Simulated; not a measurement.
Calculated with an electronic-structure code (gas phase, PBE0-D4/def2-TZVP geometries, no zero-point term in ΔE). CBS: MP2 limit from def2 TZ/QZ plus the TZ coupled-cluster correction, frozen cores. This one scheme is used for every species. Functionals use def2-TZVPP. One conformer a species, not always the lowest.

Reaction (ligand exchange at the Si–C bond): `N[SiH2]C(=O)O` + `CCO` → `CCO[SiH2]N` + `O=CO`

(1) Is it downhill or uphill in electronic energy at CCSD(T)/CBS, and by how much? (An estimate is asked.)

(2) What do these levels give: PBE-D4, PBE0-D4, PBE, r2SCAN, PBE0, MP2/def2-TZVPP? (Estimate.)

Largest T1 diagnostic among the species: 0.016.

Results:

(1) Computed: Downhill: ΔE = -1.23 eV.

(2) Computed: PBE-D4 -1.09, PBE0-D4 -1.17, PBE -1.08, r2SCAN -1.21, PBE0 -1.16, MP2/def2-TZVPP -1.29 eV.

From PBE to PBE0 (25 % exact exchange), in def2-TZVPP and without D4, ΔE moves by −0.07 eV. In def2-TZVPP, CCSD(T) changes the Hartree–Fock value by +0.15 eV (the triples alone add +0.03 eV) and MP2 changes it by +0.11 eV.

Wall times of runs on species here (5 to 14 atoms): PBE-D4/def2-TZVPP single point (4 runs), 1.4 to 3.5 s each; CCSD(T)/def2-TZVPP single point (4 runs), 11 s to 6.5 min each. They ran on 2 to 4 threads of AMD EPYC or Arm Neoverse V1 (where recorded). Some hosts were shared with other jobs. The program was a development build.
